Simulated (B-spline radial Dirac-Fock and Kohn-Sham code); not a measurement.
## Magnetic form factor of the 5f shell of Cf

System: the free californium atom in the configuration [Rn] 5f10 6d1 7s1 (an excited configuration).

The computed values come from a radial atomic solver: Dirac-Fock densities. ⟨j_K⟩ is the integral of the 5f radial density with the spherical Bessel function j_K(4πsr), s = sin θ/λ.

| s (Å⁻¹) | ⟨j0⟩ | ⟨j2⟩ | ⟨j4⟩ | ⟨j6⟩ |
| --- | --- | --- | --- | --- |
| 0 | 1.0000 | 0.0000 | 0.0000 | 0.0000 |
| 0.03 | 0.9887 | 0.0045 | 0.0000 | 0.0000 |
| 0.04 | 0.9800 | 0.0080 | 0.0000 | 0.0000 |
| 0.06 | 0.9558 | 0.0175 | 0.0002 | 0.0000 |
| 0.07 | 0.9405 | 0.0234 | 0.0003 | 0.0000 |
| 0.09 | 0.9042 | 0.0372 | 0.0008 | 0.0000 |
| 0.12 | 0.8381 | 0.0614 | 0.0023 | 0.0001 |
| 0.15 | 0.7622 | 0.0878 | 0.0051 | 0.0003 |
| 0.2 | 0.6254 | 0.1308 | 0.0126 | 0.0011 |
| 0.26 | 0.4639 | 0.1727 | 0.0260 | 0.0034 |
| 0.33 | 0.3004 | 0.2015 | 0.0453 | 0.0083 |
| 0.43 | 0.1317 | 0.2059 | 0.0726 | 0.0189 |
| 0.55 | 0.0223 | 0.1731 | 0.0958 | 0.0342 |
| 0.71 | -0.0210 | 0.1075 | 0.1040 | 0.0524 |
| 0.92 | -0.0068 | 0.0379 | 0.0851 | 0.0641 |
| 1.18 | 0.0188 | 0.0004 | 0.0472 | 0.0588 |
| 1.53 | 0.0230 | -0.0015 | 0.0114 | 0.0358 |

Radial moments of the shell: ⟨r²⟩ = 1.722, ⟨r⁴⟩ = 7.051, ⟨r⁶⟩ = 67.81 in powers of bohr.
